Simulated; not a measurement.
The gradient vanishes at this geometry of [MoH5]+ (point group C4v).

```xyz
6

Mo     0.0000     0.0000     0.3421
H      0.0000     0.0000     1.9992
H      1.3536     0.0000    -0.5853
H      0.0000     1.3536    -0.5853
H     -1.3536     0.0000    -0.5853
H      0.0000    -1.3536    -0.5853
```
Charge +1, spin multiplicity 1.

### Question
Minimum or saddle, according to Hartree-Fock/def2-TZVP with def2 ECPs, restricted?

### Answer
Saddle of order 3, 362i, 219i, 219i cm⁻¹. Vibrational wavenumbers (cm⁻¹): 362i, 219i, 219i, 787, 1079, 1079 (the lowest ones). The lowest imaginary mode moves mainly H4, H3, H6, H5. Stepping along it and relaxing lowers the energy by 36.5 kcal/mol: it rearranges (formed H3–H4, H5–H6), and the centre is five-coordinate with largest angles of 124° and 124°, with a short H···H contact of 0.78 Å; an H2 unit (H3–H4 0.78 Å) sits side-on at Mo1, and the point group is then C2v (first-order saddle, 1066i cm⁻¹). Further pushes lead 11.0 kcal/mol lower still, to a minimum (formed H–H, H–H, centre five-coordinate with largest angles of 120° and 115°, with a short H···H contact of 0.77 Å (bonds: 2 H–H, 5 H–Mo); an H2 unit (H–H 0.77 Å) sits side-on at Mo; Cs).
